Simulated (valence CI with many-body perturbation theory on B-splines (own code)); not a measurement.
The numbers below are computed, except where a source is named.
Level structure of Pa IX

Method: relativistic CI+MBPT: five valence electrons over a frozen Dirac-Fock core [Xe] 4f14 5d10, radial functions for each j: 7 s, 7 p, 7 d, 7 f, 4 g, 2 h, with the one-electron correlation potential Σ1, the two-electron term Σ2, the three-electron term Σ3, Breit, model QED; selected CI, second order for the rest, scaled by the run's own slope (own B-spline code, finite nucleus).

No measured levels were compared; by estimate levels hold to about 250 cm⁻¹ or 0.2 % of their energy and the worst to 1 %, as in measured heavy ions of charge 2 to 7; those with d or f electrons hold less well. Among the levels kept, up to 1800 cm⁻¹ of a level comes from second order outside the variational space, and about a tenth of that is noise between levels of different J, which matters for small intervals.

Levels 91 to 135 of 225, with energies above the lowest level, (6s^2 6p1/2^2 6p3/2) J=3/2. "Leading %" is the weight of the configuration and term that name the level; weights of strongly mixed levels are sums over their largest components and can fall short. In the jj column 3d3/2^4 stands for four electrons in 3d with j = 3/2.

```tsv
No.	Configuration	Term	J	E (cm⁻¹)	Leading %	Second component	Leading jj
91	6s2 6p2 6d	2D	5/2	344380	26	9 % 5f 6s 6p3 4F	6s^2 6p1/2 6p3/2 6d5/2 (38 %)
92	5f 6s 6p3	4H	7/2	346540	23	11 % 5f 6s 6p3 2G	5f5/2 6s 6p1/2^2 6p3/2 (61 %)
93	6s2 6p2 6d	2D	3/2	347400	21	20 % 6s2 6p2 6d 2P	6s^2 6p1/2 6p3/2 6d5/2 (46 %)
94	5f 6s 6p3	2D	3/2	351400	34	23 % 5f 6s 6p3 4F	5f5/2 6s 6p1/2^2 6p3/2 (46 %)
95	5f 6s 6p3	2G	7/2	351810	25	12 % 5f 6s 6p3 4G	5f7/2 6s 6p1/2^2 6p3/2 (78 %)
96	5f2 6s2 6p	2G°	7/2	352200	37	30 % 5f2 6s2 6p 4H°	5f5/2^2 6s^2 6p3/2 (93 %)
97	5f2 6s2 6p	4H°	9/2	352460	39	25 % 5f2 6s2 6p 2H°	5f5/2^2 6s^2 6p3/2 (79 %)
98	5f 6s 6p3	2G	9/2	354620	26	16 % 5f 6s 6p3 2H	5f7/2 6s 6p1/2^2 6p3/2 (83 %)
99	6s 6p4	2D	5/2	354640	34	8 % 5f 6s 6p3 4F	6s 6p1/2 6p3/2^3 (36 %)
100	5f2 6s2 6p	4H°	11/2	354650	47	34 % 5f2 6s2 6p 4I°	5f5/2 5f7/2 6s^2 6p3/2 (66 %)
101	5f2 6s2 6p	4I°	13/2	357340	57	38 % 5f2 6s2 6p 4H°	5f5/2 5f7/2 6s^2 6p3/2 (75 %)
102	5f2 6s2 6p	4G°	9/2	357420	33	30 % 5f2 6s2 6p 2H°	5f5/2 5f7/2 6s^2 6p3/2 (91 %)
103	5f2 6s2 6p	4G°	11/2	357920	48	41 % 5f2 6s2 6p 2H°	5f5/2 5f7/2 6s^2 6p3/2 (64 %)
104	5f2 6s2 6p	4F°	3/2	358180	43	27 % 5f2 6s2 6p 2D°	5f5/2^2 6s^2 6p3/2 (76 %)
105	5f 6s 6p3	2D	5/2	359430	22	16 % 5f 6s 6p3 4P	5f7/2 6s 6p1/2^2 6p3/2 (81 %)
106	5f2 6s2 6p	4G°	5/2	359770	43	30 % 5f2 6s2 6p 4F°	5f5/2^2 6s^2 6p3/2 (62 %)
107	5f2 6s2 6p	4I°	15/2	360810	97		5f7/2^2 6s^2 6p3/2 (77 %)
108	5f2 6s2 6p	4D°	1/2	361090	90	6 % 5f2 6s2 6p 2P°	5f5/2^2 6s^2 6p3/2 (75 %)
109	5f2 6s2 6p	4G°	5/2	361740	53	22 % 5f2 6s2 6p 4F°	5f5/2^2 6s^2 6p3/2 (66 %)
110	5f2 6s2 6p	4G°	7/2	362360	34	14 % 5f2 6s2 6p 4F°	5f5/2 5f7/2 6s^2 6p3/2 (61 %)
111	5f2 6s2 6p	4F°	7/2	363010	44	24 % 5f2 6s2 6p 4G°	5f5/2 5f7/2 6s^2 6p3/2 (85 %)
112	6s 6p4	2P	1/2	364720	32	29 % 6s2 6p2 6d 2P	6s 6p1/2 6p3/2^3 (49 %)
113	5f2 6s2 6p	4D°	3/2	364810	70	25 % 5f2 6s2 6p 2D°	5f5/2 5f7/2 6s^2 6p3/2 (89 %)
114	5f2 6s2 6p	4G°	9/2	365000	50	27 % 5f2 6s2 6p 4F°	5f5/2 5f7/2 6s^2 6p3/2 (90 %)
115	6s 6p4	2P	3/2	365370	34	20 % 6s 6p4 2D	6s 6p1/2 6p3/2^3 (56 %)
116	5f2 6s2 6p	4G°	11/2	365760	43	26 % 5f2 6s2 6p 2I°	5f7/2^2 6s^2 6p3/2 (43 %)
117	5f2 6s2 6p	2G°	9/2	367560	39	33 % 5f2 6s2 6p 4F°	5f7/2^2 6s^2 6p3/2 (84 %)
118	5f2 6s2 6p	4D°	5/2	367820	36	29 % 5f2 6s2 6p 2D°	5f5/2 5f7/2 6s^2 6p3/2 (82 %)
119	5f2 6s2 6p	2G°	7/2	367940	33	30 % 5f2 6s2 6p 4G°	5f5/2 5f7/2 6s^2 6p3/2 (77 %)
120	5f2 6s2 6p	4G°	11/2	368020	39	20 % 5f2 6s2 6p 2I°	5f7/2^2 6s^2 6p3/2 (48 %)
121	5f2 6s2 6p	2I°	13/2	371010	60	23 % 5f2 6s2 6p 4H°	5f7/2^2 6s^2 6p3/2 (74 %)
122	5f2 6s2 6p	2G°	9/2	371260	70	14 % 5f2 6s2 6p 2H°	5f5/2 5f7/2 6s^2 6p3/2 (73 %)
123	5f2 6s2 6p	2S°	1/2	371320	45	37 % 5f2 6s2 6p 4P°	5f5/2 5f7/2 6s^2 6p3/2 (82 %)
124	5f2 6s2 6p	2F°	5/2	372130	59	9 % 5f2 6s2 6p 4D°	5f7/2^2 6s^2 6p3/2 (55 %)
125	5f2 6s2 6p	4S°	3/2	373420	40	34 % 5f2 6s2 6p 4P°	5f5/2 5f7/2 6s^2 6p3/2 (59 %)
126	5f2 6s2 6p	2I°	13/2	374630	66	24 % 5f2 6s2 6p 2K°	5f5/2 5f7/2 6s^2 6p3/2 (95 %)
127	5f2 6s2 6p	2H°	11/2	374940	63	28 % 5f2 6s2 6p 2I°	5f5/2 5f7/2 6s^2 6p3/2 (49 %)
128	5f2 6s2 6p	4D°	7/2	376390	46	27 % 5f2 6s2 6p 2G°	5f5/2 5f7/2 6s^2 6p3/2 (62 %)
129	5f2 6s2 6p	2F°	5/2	377140	65	14 % 5f2 6s2 6p 2D°	5f5/2 5f7/2 6s^2 6p3/2 (48 %)
130	5f2 6s2 6p	2G°	7/2	377220	33	23 % 5f2 6s2 6p 2F°	5f5/2^2 6s^2 6p3/2 (46 %)
131	6s2 6p2 7p	4D°	1/2	378500	31	30 % 6s2 6p2 7p 2P°	6s^2 6p1/2^2 7p1/2 (73 %)
132	5f2 6s2 6p	2D°	3/2	379070	41	28 % 5f2 6s2 6p 2P°	5f7/2^2 6s^2 6p3/2 (48 %)
133	5f2 6s2 6p	2P°	1/2	380380	56	10 % 6s2 6p2 7p 4D°	5f7/2^2 6s^2 6p3/2 (55 %)
134	5f2 6s2 6p	4P°	5/2	380930	55	24 % 5f2 6s2 6p 4D°	5f5/2 5f7/2 6s^2 6p3/2 (86 %)
135	5f 6s2 6p 6d	4I	9/2	381420	46	35 % 5f 6s2 6p 6d 2H	5f5/2 6s^2 6p1/2 6d3/2 (91 %)
```

Where two levels of one J and parity lie close, their mixing, g and order are uncertain.

Time and hardware: the calculation behind this took 20 min on one thread of Intel Xeon 6975P-C (Granite Rapids). The host was shared with other jobs.
